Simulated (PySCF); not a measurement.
F₂O, singlet, at a GFN2-xTB geometry; MP2/6-31G (PySCF).

This input is right and runs as meant.

Input for PySCF:
```python
from pyscf import gto, scf, mp

mol = gto.Mole()
mol.atom = '''
F 
O  1 1.366064
F  2 1.366064 1 105.959424
'''
mol.basis = '6-31g'
mol.charge = 0
mol.spin = 0
mol.verbose = 4
mol.build()

mf = scf.RHF(mol)
mf.kernel()

pt = mp.MP2(mf)
pt.kernel()
print('E(MP2) = %.10f' % pt.e_tot)
```

It converges to -273.76608 Eh.

Edit:
```diff
 mf = scf.RHF(mol)
-mf.kernel()
+mf.kernel
+print('E =', mf.e_tot)
```

Q: What does the program do after this edit?

A: mf.kernel was named but not called. The script prints E = 0, as no SCF has run by then; the correlated step runs the SCF itself and ends at -273.76608 Eh, so the printed SCF energy alone is wrong.

Edit:
```diff
 mol.charge = 0
-mol.spin = 0
+mol.spin = 1
 mol.build()
```

Q: What happens when this is run?

A: spin was given the multiplicity 2S+1, but PySCF reads 2S. The program stops before any SCF cycle: `RuntimeError: Electron number 26 and spin 1 are not consistent`.

Edit:
```diff
 mol.charge = 0
-mol.spin = 0
+mol.spin = 2
 mol.build()
-mf = scf.RHF(mol)
+mf = scf.UHF(mol)
 mf.kernel()
```

Q: Predict the outcome of the edited job.

A: The spin was typed as 2, another state of the same parity. The run ends without an error, but with the wrong result: -273.60697 Eh against -273.76608 Eh for the correct input (99.8 kcal/mol). Signs: electrons (alpha, beta) 14, 12 in place of 13, 13; <S^2> 2.09 in place of 0.00; MP2 correlation energy -0.3500 Eh in place of -0.3885 Eh.

Edit:
```diff
 O  1 1.366064
-F  2 1.366064 1 105.959424
+F  2 1.366064 2 105.959424
 '''
```

Q: What happens when this is run?

A: Row 3 names one atom for both the bond and the angle. The program stops before any SCF cycle: `numpy.linalg.LinAlgError: A singular matrix detected: slice(s) [0] are singular.`.
